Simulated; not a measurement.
`C[Se]C=S` + `[SiH3][SeH]` → `C[Se][Se][SiH3]` + `C=S`  (ligand exchange at the Se–C bond)

Program: an electronic-structure code. Geometries: PBE0-D4/def2-TZVP. ΔE: electronic, gas phase. CCSD(T)/CBS adds triple-zeta CCSD(T) − MP2 to the extrapolated MP2 energy (def2 sets, frozen cores). This one scheme is used for every species. DFT in def2-TZVPP. HSE06 is defined as in plane-wave codes. For Se outer-core shells are correlated without core-valence functions, which leaves a few kJ/mol of doubt a bond. Scalar relativity is left out up to krypton. One conformer a species, not always the lowest.

`C[Se]C=S`:

```xyz
8

C    -0.862   -0.584   -0.807
Se    0.197   -0.967    0.778
C     1.033    0.688    0.975
S     2.083    1.069    2.137
H    -0.210   -0.338   -1.644
H    -1.561    0.225   -0.606
H    -1.416   -1.493   -1.036
H     0.735    1.401    0.202
```

`[SiH3][SeH]`:

Cartesian coordinates in Å:
```
Si -0.058 0.528 -0.221
Se -0.469 -1.195 1.212
H 1.355 0.977 -0.141
H -0.960 1.617 0.224
H -0.368 0.153 -1.623
H 0.500 -2.080 0.550
```

`C[Se][Se][SiH3]`:

Cartesian coordinates in Å:
```
C -1.964 -0.297 -0.425
Se -1.074 1.397 -0.072
Se 0.316 0.737 1.685
Si 2.006 0.095 0.295
H -1.233 -1.049 -0.716
H -2.521 -0.615 0.453
H -2.650 -0.109 -1.253
H 3.081 -0.478 1.148
H 1.515 -0.940 -0.650
H 2.524 1.258 -0.465
```

`C=S`:

Z-matrix (Å, degrees):
```
C
S 1 1.599
H 1 1.090 2 122.2
H 1 1.090 2 122.2 3 -180.0
```

```tsv
level	ΔE (kcal/mol)	difference from CCSD(T)/CBS
r2SCANh-D4	-0.9	3.6
r2SCAN0-D4	-1.9	2.6
HSE06-D4	-2.6	1.9
BHLYP-D4	-5.6	-1.1
ωB97M-V	-4.5	0.0
PBE-QIDH	-2.5	2.0
PBE	-0.3	4.2
r2SCAN	0.1	4.6
r2SCAN0	-1.7	2.8
HSE06	-1.8	2.7
BHLYP	-4.0	0.5
LC-ωPBE	-3.0	1.5
RPA@PBE/def2-TZVPP	-3.2	1.3
MP2/def2-QZVPP	-2.8	1.7
HF/CBS(def2)	-6.5	-2.0
CCSD/CBS(def2)	-5.2	-0.7
CCSD(T)/CBS	-4.5	0
```

Largest T1 diagnostic among the species: 0.016.

In def2-TZVPP, CCSD(T) changes the Hartree–Fock value by +2.9 kcal/mol (the triples alone add +0.7 kcal/mol) and MP2 changes it by +4.3 kcal/mol. The D4 term adds −1.3 kcal/mol with B3LYP and −0.8 kcal/mol with PBE0; it sums over pairs of atoms, weighted by their polarisabilities, and B3LYP, whose exchange is more repulsive, gets the larger term. At CCSD(T), def2-SVP lies +1.0 kcal/mol from the extrapolated value and def2-TZVPP +1.1 kcal/mol.

CCSD(T)/CBS has its own doubt, a few kJ/mol and more with outer-core shells, so smaller differences from it don't rank the levels.

B3LYP here is the variant with VWN-RPA as its local correlation; programs differ in this.

Wall times of runs on species here (4 to 10 atoms): BHLYP-D4/def2-TZVPP single point (4 runs), 0.6 to 4.5 s each; LC-wPBE/def2-TZVPP single point (3 runs), 0.75 to 3.2 s each; r2SCAN0-D4/def2-TZVPP single point (4 runs), 1.3 to 6.5 s each; wB97M-V/def2-TZVPP single point (4 runs), 2.6 to 15 s each; PBE0-D4/def2-TZVP relaxation (4 runs), 3.9 to 47 s each; PBE0-D4/def2-TZVP vibrational analysis (4 runs), 12 s to 3 min each. They ran on 2 to 4 threads of Arm Neoverse V1 (where recorded). Some hosts were shared, so the times are rough. The program was a development build.
